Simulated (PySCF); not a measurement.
Members of one series of related molecules.

All values: PBE0/pcSseg-1 (PySCF) at GFN2-xTB geometries, gas phase, one conformer each.

(1) Rank by the lowest Hirshfeld charge on any atom, highest value first.
A. `COCC[C@H](F)CF`
B. `COCC[Si@H](F)CF`
C. `CO[SiH2]C[C@H](F)CF`

(2) Rank by HOMO–LUMO gap, lowest first.
A. `O([SiH2]C[C@H](F)CF)C`
B. `COCC[C@H](F)CF`
C. `COCC[Si@H](F)CF`

(3) Rank by dipole moment, highest first.
A. `[CH3:1][O:2][CH2:3][CH2:4][C@@H:5]([CH3:6])[F:7]` with C1–O2–C3–C4 176°, O2–C3–C4–C5 -69°, C3–C4–C5–C6 173°
B. `[CH3:1][O:2][CH2:3][CH2:4][Si@H:5]([F:6])[CH2:7][F:8]` with C1–O2–C3–C4 -168°, O2–C3–C4–Si5 40°, C3–C4–Si5–F6 43°, C4–Si5–C7–F8 -112°
C. `[CH3:1][O:2][CH2:3][CH2:4][C@H:5]([F:6])[CH2:7][F:8]` with C1–O2–C3–C4 177°, O2–C3–C4–C5 -66°, C3–C4–C5–F6 -68°, C4–C5–C7–F8 41°

## Answers

(1) A (-0.141 e), B (-0.210 e), C (-0.225 e).

(2) C (8.43 eV), A (8.63 eV), B (9.06 eV).

(3) B (3.47 D), C (2.08 D), A (1.36 D).

All values together:

```tsv
SMILES	change	formula	μ (D)	HOMO (eV)	LUMO (eV)	lowest IAO charge (e)	highest IAO charge (e)	lowest Hirshfeld charge (e)	highest Hirshfeld charge (e)
COCC[C@H](F)CF	parent	C5H10F2O	2.08	-7.54	1.51	-0.400 (O)	+0.164 (C)	-0.141 (O)	+0.058 (C)
CO[SiH2]C[C@H](F)CF	C replaced by Si	C4H10F2OSi	1.48	-7.93	0.69	-0.637 (O)	+0.991 (Si)	-0.225 (O)	+0.394 (Si)
COCC[Si@H](F)CF	C replaced by Si	C4H10F2OSi	3.47	-7.87	0.56	-0.574 (C)	+1.210 (Si)	-0.210 (F)	+0.434 (Si)
COCC[C@@H](C)F	terminal F group replaced by H	C5H11FO	1.36	-7.41	1.63	-0.437 (C)	+0.189 (C)	-0.141 (O)	+0.067 (C)
```

Conformers: `[CH3:1][O:2][CH2:3][CH2:4][C@H:5]([F:6])[CH2:7][F:8]` with C1–O2–C3–C4 177°, O2–C3–C4–C5 -66°, C3–C4–C5–F6 -68°, C4–C5–C7–F8 41°; `[CH3:1][O:2][SiH2:3][CH2:4][C@H:5]([F:6])[CH2:7][F:8]` with C1–O2–Si3–C4 -67°, O2–Si3–C4–C5 -33°, Si3–C4–C5–F6 65°, C4–C5–C7–F8 -63°; `[CH3:1][O:2][CH2:3][CH2:4][Si@H:5]([F:6])[CH2:7][F:8]` with C1–O2–C3–C4 -168°, O2–C3–C4–Si5 40°, C3–C4–Si5–F6 43°, C4–Si5–C7–F8 -112°; `[CH3:1][O:2][CH2:3][CH2:4][C@@H:5]([CH3:6])[F:7]` with C1–O2–C3–C4 176°, O2–C3–C4–C5 -69°, C3–C4–C5–C6 173°.

**Question.** Give the shifts from the parent, `COCC[C@H](F)CF`.

**Answer.** 
```json
{"SMILES": "CO[SiH2]C[C@H](F)CF", "change in μ (D)": "-0.60", "change in HOMO (eV)": "-0.39", "change in LUMO (eV)": "-0.82"}
{"SMILES": "COCC[Si@H](F)CF", "change in μ (D)": "+1.39", "change in HOMO (eV)": "-0.33", "change in LUMO (eV)": "-0.95"}
{"SMILES": "COCC[C@@H](C)F", "change in μ (D)": "-0.72", "change in HOMO (eV)": "+0.13", "change in LUMO (eV)": "+0.12"}
```

Cost: 4 timed runs behind this (PBE0/pcSseg-1 NMR shielding; inputs of 18 atoms) needed 49 to 70 s of wall time each, on one thread of Arm Neoverse N1. The hosts were shared with other jobs, which can slow a run.
